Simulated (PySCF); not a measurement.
## Frontier levels across methods

Compound: C3H10BN.
Structure used (PBE0-D3(BJ)/def2-SVP), in Å, numbered top down from 1:
```
atom  x, y, z in Å
B1    -2.068   -0.175    0.105
N2    -0.691    0.633   -0.229
C3     0.475   -0.202   -0.469
C4     1.286   -0.649    0.693
C5     1.855    0.347   -0.282
H6    -2.917    0.698    0.254
H7    -2.276   -0.885   -0.872
H8    -1.847   -0.812    1.127
H9    -0.863    1.219   -1.048
H10   -0.507    1.278    0.542
H11    0.285   -0.913   -1.276
H12    1.662   -1.674    0.691
H13    0.986   -0.288    1.682
H14    2.636    0.025   -0.976
H15    1.956    1.385    0.050
```

Basis pcSseg-1 throughout (PySCF), one geometry. Geometry: PBE0-D3(BJ)/def2-SVP, one conformer, isolated molecule.

**Question.** How do the orbital energies, the gap and the dipole change with the method?

**Answer.** 
```json
{"method": "OPBE", "kind": "GGA", "HOMO (eV)": "-6.16", "LUMO (eV)": "0.01", "gap (eV)": "6.18", "μ (D)": "5.62", "SCF cycles": "14"}
{"method": "BLYP", "kind": "GGA", "HOMO (eV)": "-6.17", "LUMO (eV)": "-0.27", "gap (eV)": "5.89", "μ (D)": "5.60", "SCF cycles": "12"}
{"method": "PBE", "kind": "GGA", "HOMO (eV)": "-6.24", "LUMO (eV)": "-0.27", "gap (eV)": "5.97", "μ (D)": "5.61", "SCF cycles": "13"}
{"method": "B97-D", "kind": "GGA", "HOMO (eV)": "-6.26", "LUMO (eV)": "-0.12", "gap (eV)": "6.14", "μ (D)": "5.61", "SCF cycles": "12"}
{"method": "LDA", "kind": "LDA", "HOMO (eV)": "-6.29", "LUMO (eV)": "-0.46", "gap (eV)": "5.83", "μ (D)": "5.64", "SCF cycles": "12"}
{"method": "KT2", "kind": "GGA", "HOMO (eV)": "-6.32", "LUMO (eV)": "-0.33", "gap (eV)": "6.00", "μ (D)": "5.52", "SCF cycles": "13"}
{"method": "KT3", "kind": "GGA", "HOMO (eV)": "-6.35", "LUMO (eV)": "-0.39", "gap (eV)": "5.96", "μ (D)": "5.53", "SCF cycles": "13"}
{"method": "BP86", "kind": "GGA", "HOMO (eV)": "-6.36", "LUMO (eV)": "-0.16", "gap (eV)": "6.20", "μ (D)": "5.62", "SCF cycles": "13"}
{"method": "B97-2", "kind": "global hybrid", "HOMO (eV)": "-7.37", "LUMO (eV)": "0.64", "gap (eV)": "8.01", "μ (D)": "5.65", "SCF cycles": "12"}
{"method": "B3LYP", "kind": "global hybrid", "HOMO (eV)": "-7.43", "LUMO (eV)": "0.27", "gap (eV)": "7.70", "μ (D)": "5.65", "SCF cycles": "12"}
{"method": "PBE0", "kind": "global hybrid", "HOMO (eV)": "-7.62", "LUMO (eV)": "0.62", "gap (eV)": "8.24", "μ (D)": "5.67", "SCF cycles": "12"}
{"method": "mPW1PW91", "kind": "global hybrid", "HOMO (eV)": "-7.65", "LUMO (eV)": "0.62", "gap (eV)": "8.27", "μ (D)": "5.67", "SCF cycles": "12"}
{"method": "BHandHLYP", "kind": "global hybrid", "HOMO (eV)": "-8.95", "LUMO (eV)": "1.33", "gap (eV)": "10.28", "μ (D)": "5.70", "SCF cycles": "12"}
{"method": "CAM-B3LYP", "kind": "range-separated hybrid", "HOMO (eV)": "-9.09", "LUMO (eV)": "1.46", "gap (eV)": "10.55", "μ (D)": "5.70", "SCF cycles": "12"}
{"method": "wB97X-D", "kind": "range-separated hybrid", "HOMO (eV)": "-9.57", "LUMO (eV)": "2.47", "gap (eV)": "12.04", "μ (D)": "5.72", "SCF cycles": "12"}
{"method": "LC-wPBE", "kind": "range-separated hybrid", "HOMO (eV)": "-10.51", "LUMO (eV)": "2.85", "gap (eV)": "13.36", "μ (D)": "5.75", "SCF cycles": "12"}
{"method": "HF", "kind": "Hartree–Fock", "HOMO (eV)": "-11.00", "LUMO (eV)": "3.58", "gap (eV)": "14.59", "μ (D)": "5.80", "SCF cycles": "10"}
```

The HOMO spans 4.84 eV, from OPBE down to HF, and the gap runs from 5.83 eV (LDA) to 14.59 eV (HF). Over the methods OPBE (0 %), BLYP (0 %), PBE (0 %), B97-D (0 %), LDA (0 %), KT2 (0 %), KT3 (0 %), BP86 (0 %), B97-2 (21 %), B3LYP (20 %), PBE0 (25 %), mPW1PW91 (25 %), BHandHLYP (50 %), HF (100 %), a straight line through the gap against the share of exact exchange rises by 0.86 eV for each 10 % (correlation coefficient 0.999). The dipole ranges from 5.52 D (KT2) to 5.80 D (HF). This basis has no diffuse functions.

The vertical ΔSCF ionisation energy at CAM-B3LYP/def2-SVPD is 10.22 eV; −ε(HOMO) comes closest to it with LC-wPBE (10.51 eV).

Cost: 18 timed runs behind this (inputs of 15 atoms) took 6.9 s to 3.5 min of wall time each (median 18 s), on one thread of various Arm Neoverse and Intel Xeon processors. Of these: HF/pcSseg-1 NMR shielding, 6.9 s; BHandHLYP/pcSseg-1 NMR shielding, 10 s; CAM-B3LYP/pcSseg-1 NMR shielding, 14 s; B97-D/pcSseg-1 NMR shielding, 23 s; KT3/pcSseg-1 NMR shielding, 26 s; TDDFT CAM-B3LYP/def2-SVPD, 3.5 min. The times give a sense of scale, and aren't a controlled comparison. The hosts were shared with other jobs, which can slow a run.
